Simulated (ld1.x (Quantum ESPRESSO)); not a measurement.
## Logarithmic derivatives: nobelium, TM

ld1.x (Quantum ESPRESSO) 7.5 input, shortened:

```
&input
   title='No', zed=102., rel=1, dft='PZ', iswitch=3,
   config='[Rn] 5f14 6d0 7s0.5 7p0'
 /
 &inputp
   pseudotype=2, tm=.true., lloc=2,
   nlcc=.true., new_core_ps=.true., rcore=1.05
 /
3
6S  1  0   2.00   0.00  1.40  1.40  0.0
6P  2  1   6.00   0.00  2.05  2.05  0.0
6D  3  2   0.00   0.00  3.60  3.60  0.0
 &test
   configts(1)='6s2 6p6 6d0 7s0.5 7p0'
 /
```

Occupied shells without a wave of their own: 7s. They enter only through the test configuration that unscreens the potential, and ld1.x also counts them in the model core charge.

The phase is arctan(r·u′/u) with u = r·R(r), unwrapped; energies in Ry, scanned from -8 to 5 Ry. A pole is an energy at which the radial function vanishes at the test radius. The pseudo phase is shifted by a multiple of π to meet the all-electron one at the reference energy, and phase errors are pseudo minus all-electron; the curves can meet again beyond the range given. Levels narrower than the energy grid can be missing from the lists of poles.

Problem. For each channel, where are the poles, and over which energies does the pseudopotential scatter like the atom?

Solution.

```csv
channel,radius (bohr),reference energy (Ry),"poles, all-electron","poles, pseudo",unbroken range about the reference energy with phases within 0.05 rad,phase error 1 Ry above the reference energy (rad)
s,3.88,-5.55,"-0.42, 3.51","-0.60, 2.20",below -1.4,+0.000
p,3.88,-2.72,"-2.69, 0.69","-2.69, 0.59, 4.59",below -0.6,+0.001
d,3.88,-0.71,"-0.45, 2.45","-0.45, 2.50",below 0.5,+0.020
```

The potential misses its own reference levels by up to 0.8 eV. ld1.x takes every shell without a wave as core, so the model core holds the 7s electrons as well and exchange and correlation see them twice. This cancels in the reference configuration, but the file is broken for other ones, and its errors say nothing about a proper core correction.

Phases in the p channel:

```
E (Ry)  all-electron  pseudo
 -8.00         1.474   1.474
 -7.52         1.470   1.470
 -7.04         1.466   1.466
 -6.56         1.462   1.462
 -6.08         1.457   1.457
 -5.60         1.451   1.451
 -5.12         1.444   1.444
 -4.64         1.436   1.436
 -4.16         1.426   1.426
 -3.68         1.413   1.413
 -3.20         1.393   1.393
 -2.72        -1.159  -1.159
 -2.24        -1.781  -1.781
 -1.76        -1.837  -1.836
 -1.28        -1.944  -1.944
 -0.80        -2.322  -2.330
 -0.32        -4.045  -4.094
  0.16        -4.565  -4.586
  0.64        -4.703  -4.723
  1.12        -4.785  -4.812
  1.60        -4.872  -4.926
  2.08        -5.034  -5.251
  2.56        -5.828  -7.055
  3.04        -7.417  -7.618
  3.52        -7.675  -7.745
  4.00        -7.763  -7.805
  4.48        -7.812  -7.846
  4.96        -7.846  -7.880
```

Run time: the calculation behind this needed 4.1 s on one thread (processor not recorded).
